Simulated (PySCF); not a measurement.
Isomers of C4H6Cl3 (doublet state), one GFN2-xTB conformer each. Single-point energies are computed at B3LYP/pcH-1 (PySCF, gas phase, no added dispersion term), electronic only. GFN2-xTB treats the open shell by occupation alone, and not every SCF solution was tested for stability.

Question: Rank them by B3LYP/pcH-1 energy, lowest first (kcal/mol).
A. `[CH3:1][CH:2][CH2:3][C:4]([Cl:5])([Cl:6])[Cl:7]` (doublet state) with C1–C2–C3–C4 -92°
B. `[CH3:1][CH2:2][CH:3][C:4]([Cl:5])([Cl:6])[Cl:7]` (doublet state) with C1–C2–C3–C4 150°
C. `[CH2:1][CH2:2][CH2:3][C:4]([Cl:5])([Cl:6])[Cl:7]` (doublet state) with H–C1–C2–C3 -52° and 133°, C1–C2–C3–C4 -71°
D. `C[C](C)C(Cl)(Cl)Cl` [radical]

Answer: D (0.0), B (2.6), A (3.1), C (9.9).

Neighbours under 5.0 kcal/mol apart (C[C](C)C(Cl)(Cl)Cl and CC[CH]C(Cl)(Cl)Cl; CC[CH]C(Cl)(Cl)Cl and C[CH]CC(Cl)(Cl)Cl) can change places with a better method, another conformer or zero-point energy. GFN2-xTB itself gives, in the same order: 0.0, 6.8, 9.7, 16.3. Both levels put the same isomer lowest; measured from each level's own lowest isomer, the values differ by up to 6.6 kcal/mol (C[CH]CC(Cl)(Cl)Cl: 9.7 against 3.1).

Time and hardware: 4 timed runs behind this (inputs of 13 atoms) took 81 s to 2.6 min of wall time each, on one thread of various Arm Neoverse and Intel Xeon processors. The hosts were shared, so the times are rough.
